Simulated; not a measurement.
Reactions of ClH3SeSi, SMILES `Cl[SiH2][SeH]`.

Calculated with an electronic-structure code (gas phase, PBE0-D4/def2-TZVP geometries, no zero-point term in ΔE). CCSD(T)/CBS is the MP2 limit (def2-TZVPP, def2-QZVPP) plus CCSD(T) − MP2 in def2-TZVPP, frozen cores. This one scheme is used for every species. Elements past krypton have def2 core potentials. For In, Se outer-core shells are correlated without core-valence functions, which leaves a few kJ/mol of doubt a bond. Scalar relativity is left out up to krypton. One conformer a species, not always the lowest.

**Question.** Order these by ΔE at CCSD(T)/CBS, lowest first. (An estimate is asked.)
A. `Cl[SiH2][SeH]` + `CC` → `CC[SiH2][SeH]` + HCl
B. `Cl[SiH2][SeH]` + `C=C(F)[SiH3]` → `C=C(F)[SiH2][SeH]` + `[SiH3]Cl`
C. `Cl[SiH2][SeH]` + `C=[CH][In]([F])[Cl]` → `[F][In]([Cl])[SeH]` + `C=C[SiH2]Cl`
D. `Cl[SiH2][SeH]` + `[SiH3][SiH2]CC=S` → `S=C[SiH2][SeH]` + `[SiH3][SiH2]CCl`
E. `Cl[SiH2][SeH]` + `CCO` → `CCO[SiH2]Cl` + H₂Se

**Answer.** C (-59.1 kJ/mol), E (-48.4 kJ/mol), B (-3.9 kJ/mol), A (+94.1 kJ/mol), D (+155.6 kJ/mol).

Largest T1 diagnostic: 0.016, for `[SiH3][SiH2]CC=S`.

Wall times of runs on species here (2 to 13 atoms): PBE0-D4/def2-TZVPP single point (16 runs), 0.2 to 6.5 s each; CCSD(T)/def2-TZVPP single point (16 runs), 0.25 s to 6.1 min each. They ran on 2 to 4 threads of various AMD EPYC and Arm Neoverse processors (where recorded). Some hosts were shared with other jobs. The program was a development build.
